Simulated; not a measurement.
C2H6SSi, SMILES `CC1[SiH2]S1` at its PBE0-D4/def2-TZVP geometry, where that method's forces vanish. Total charge 0; spin multiplicity 1.

```xyz
10

C    -0.1909   -1.1069    0.8115
C    -0.5837    0.0691   -0.0437
Si    0.6356    1.0967   -0.9713
S    -0.3619    1.7583    0.7375
H     0.8176   -0.9883    1.2128
H    -0.2172   -2.0272    0.2204
H    -0.8738   -1.2291    1.6565
H    -1.5773   -0.0116   -0.4801
H     0.2804    1.6860   -2.2817
H     2.0711    0.7530   -0.8619
```

**Question.** What forces (eV/Å) does B3LYP-D4/def2-TZVPP give on these atoms in the Gaussian-basis code of the program? (Estimate.)

**Answer.** The calculation gave: 
```
C1   0.036 -0.173  0.105
C2  -0.150 -0.124 -0.240
Si3  0.174 -0.011 -0.239
S4  -0.061  0.351  0.284
H5  -0.054 -0.022 -0.012
H6   0.003  0.030  0.037
H7   0.038 -0.007 -0.032
H8   0.072 -0.022  0.041
H9   0.036 -0.045  0.079
H10 -0.095  0.022 -0.023
```

B3LYP here is the variant with VWN-RPA as its local correlation; programs differ in this.

Wall times of runs on this molecule (10 atoms): PBE0-D4/def2-TZVPP single point, 4.4 s; B3LYP-D4/def2-TZVPP single point, 7 s; PBE0-D4/def2-TZVP relaxation, 35 s; PBE0-D4/def2-TZVP vibrational analysis, 3.2 min. They ran on 2 threads of Arm Neoverse V1. The hosts were shared, and the program was a development build.
